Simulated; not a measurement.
An input meant for thioxanthone, `O=c1c2ccccc2sc2ccccc12` (charge 0, singlet; atoms displaced at random, 0.03 Å in each coordinate).

```yaml
crystal:
  periodic: [false, false, false]
  atoms:
    - {symbol: O, position_ang: [0.314687, 1.025949, -2.314846]}
    - {symbol: C, position_ang: [0.113338, 0.540082, -1.194934]}
    - {symbol: C, position_ang: [1.256853, 0.078654, -0.397955]}
    - {symbol: C, position_ang: [2.539766, 0.212559, -0.948425]}
    - {symbol: C, position_ang: [3.754476, -0.282705, -0.336225]}
    - {symbol: C, position_ang: [3.684892, -0.815876, 0.932251]}
    - {symbol: C, position_ang: [2.399119, -1.015313, 1.563300]}
    - {symbol: C, position_ang: [1.253497, -0.556430, 0.943163]}
    - {symbol: S, position_ang: [-0.200188, -0.838298, 1.752068]}
    - {symbol: C, position_ang: [-1.465654, -0.171843, 0.682611]}
    - {symbol: C, position_ang: [-2.850965, -0.241983, 1.157807]}
    - {symbol: C, position_ang: [-3.891861, 0.315116, 0.409501]}
    - {symbol: C, position_ang: [-3.599210, 0.834428, -0.848946]}
    - {symbol: C, position_ang: [-2.284793, 0.924622, -1.261665]}
    - {symbol: C, position_ang: [-1.201868, 0.378314, -0.551787]}
    - {symbol: H, position_ang: [2.627273, 0.662432, -1.959339]}
    - {symbol: H, position_ang: [4.791516, -0.095176, -0.793870]}
    - {symbol: H, position_ang: [4.539570, -1.191254, 1.549472]}
    - {symbol: H, position_ang: [2.363155, -1.528390, 2.555298]}
    - {symbol: H, position_ang: [-3.049265, -0.723910, 2.109546]}
    - {symbol: H, position_ang: [-4.893358, 0.170578, 0.730844]}
    - {symbol: H, position_ang: [-4.438866, 1.211608, -1.421052]}
    - {symbol: H, position_ang: [-2.089852, 1.359916, -2.303683]}
basis:
  gaussian: {orbitals: def2-SVPD}
hamiltonian: {xc: {name: HF}}
correlation: {method: mp2, frozen_orbitals: {O: 9}}
scf: {omitted_lower_state_checks: [starts]}
```

```sh
$ dft run in.yaml --threads 4 --pin off --events-out ev --progress --plain --max-ram 6963MiB
```

Output, abridged:

```
Functional definition: HF
Error: "frozen_orbitals" has no count for C
```

In this input frozen orbitals are typed for one element alone, and the program wants a count for each (the count typed has to fit that element's core, too). The input was rejected before any iteration.

Run time: the run behind this (23 atoms in its input) lasted 0.15 s of wall time on 4 threads of Intel Xeon at 2.5 GHz. The host was shared with other jobs. The program was a development build.
